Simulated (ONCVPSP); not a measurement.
## revPBE ONCV dataset for Eu (Z = 63), scalar-relativistic all-electron reference.

europium (Eu), optimised norm-conserving Vanderbilt (ONCV), made with ONCVPSP 4.0.1 (revPBE, scalar-relativistic). Core [Kr] 4d10, reference 4f7 5s2 5p6 6s2. Waves: 5s+6s: rc 2.70 bohr, ncon 4, nbas 9, qcut 4.6 1/bohr, 2 projectors; 5p: rc 2.40 bohr, ncon 4, nbas 8, qcut 6.6 1/bohr, 2 projectors, debl 1 Ha; d scattering state at 0.24 Ha: rc 2.40 bohr, ncon 4, nbas 8, qcut 4.4 1/bohr, 3 projectors, debl 2.5 Ha; 4f: rc 1.60 bohr, ncon 5, nbas 9, qcut 12.9 1/bohr, 1 projector. Local part: polynomial inside 1.45 bohr (lpopt 5, dvloc0 0 Ha). Core correction: none.

All-electron outer shells of the reference configuration (revPBE, scalar-relativistic, ld1.x):

```json
{"shell": "5s", "level (eV)": "-44.66", "outermost node (bohr)": "0.67", "outermost maximum (bohr)": "1.23"}
{"shell": "5p", "level (eV)": "-23.77", "outermost node (bohr)": "0.72", "outermost maximum (bohr)": "1.41"}
{"shell": "6s", "level (eV)": "-3.58", "outermost node (bohr)": "1.67", "outermost maximum (bohr)": "3.65"}
{"shell": "4f", "level (eV)": "-2.69", "outermost node (bohr)": "–", "outermost maximum (bohr)": "0.60"}
```

Problem. Does this generation succeed?

Solution. No. ONCVPSP 4.0.1 stopped with "sratom123: lschfb convergence ERROR n,l,iter= 4 3 4": the all-electron bound-state solver failed for one shell.

The ONCVPSP run behind this lasted 0.06 s of wall time on one thread (processor not recorded).
